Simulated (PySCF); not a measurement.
Work out the structure from these simulated measurements.

Elements present: C, Ge, H and N. Monoisotopic mass: 164.0369 u.

| Quantity | Value |
| --- | --- |
| Rotational structure | rotational constants A, B, C: 6.719, 0.718, 0.698 GHz [PBE0-D3(BJ)/def2-SVP] |
| UV, strongest line | among the 15 lowest singlet transitions: S11 at 7.81 eV (159 nm, f = 0.135) [TDDFT CAM-B3LYP/def2-SVPD] |
| NMR, other nuclei | isotropic shieldings of nuclei other than C and H, by class: 211 (2 N), 1316 (1 Ge) ppm [GIAO B3LYP/pcSseg-1 (pcSseg-2 on Ge)] |
| UV, first state | lowest singlet excitation: 6.10 eV (203 nm, f = 0.008) [TDDFT CAM-B3LYP/def2-SVPD] |
| XPS | C1s 290.4 (×2), C1s 291.3 (×2), N1s 403.9 (×2) eV [ΔSCF SCAN, pcX-2 on the ionised atom, pcseg-1 elsewhere, spin-free X2C] |
| Polarisability | 98.5 au [CAM-B3LYP/def2-SVPD] |
| 13C NMR | chemical shifts (computed TMS as zero) by class: 43.7 (2 C), 25.2 (2 C) ppm [GIAO B3LYP/pcSseg-1 (pcSseg-2 on Ge)] |
| Triplet | lowest triplet excitation (Tamm–Dancoff): 5.81 eV [TDA CAM-B3LYP/def2-SVPD] |

Gas-phase values; electronic properties from PySCF, density fitting. Levels stand in brackets. NMR shifts are as computed; neighbouring signals can stand in another order in a measured spectrum. Isolated species at its PBE0-D3(BJ)/def2-SVP geometry (one conformer only). Relativistic effects, spin–orbit coupling among them, are left out (core-ionisation runs apart) although an element past zinc is present. NMR classes are plain means over equivalent atoms (diastereotopic ones count apart unless rotation or inversion swaps them), as if these changed places fast.

Q: Which formula fits the mass and the elements?

A: C4H14GeN2 (calculated 164.0369). No other formula that holds each of these elements comes within 0.0003 u with a fitting electron parity and a possible valence count.

Q: Propose a structure and show how it fits.

A: 4 carbons fall into 2 classes; from least to most shielded: carbon bonded to C, N and 2 H (43.7 ppm, 2 C), carbon bonded to C and 3 H (25.2 ppm, 2 C). The other shieldings belong to: 211 ppm, nitrogen bonded to C, Ge and H; 1316 ppm, germanium bonded to 2 N and 2 H. The core levels belong to: C1s 290.4 eV, carbon bonded to C and 3 H; C1s 291.3 eV, carbon bonded to C, N and 2 H; N1s 403.9 eV, nitrogen bonded to C, Ge and H. One atom of each topological class was ionised and stands for its class. No core level of Ge was computed. By its constants the optimised geometry is an asymmetric top. Structure: GeH2(NHEt)2, `CC[NH][GeH2][NH]CC`. Computed isomers that give other values at the same levels: `[H][Ge]([H])([N](C)C)[N](C)C` (13C chemical shifts (computed TMS as zero) by class: 42.6 (4 C) ppm). The assignments are read from this structure; whether some other isomer fits the data as well wasn't checked.

Timing: 5 timed runs behind this (inputs of 21 atoms) needed 26 s to 4.4 min of wall time each (median 87 s), on 2 threads of AMD EPYC 7B13 or Intel Xeon at 2.5 GHz. Among them: B3LYP/pcSseg-1 Ge:pcSseg-2 NMR shielding (2 runs), 26 to 73 s each; TDDFT CAM-B3LYP/def2-SVPD, 3 min; PBE0-D3(BJ)/def2-SVP geometry optimisation, 4.4 min. The times give a sense of scale, and aren't a controlled comparison. The hosts were shared, so the times are rough.
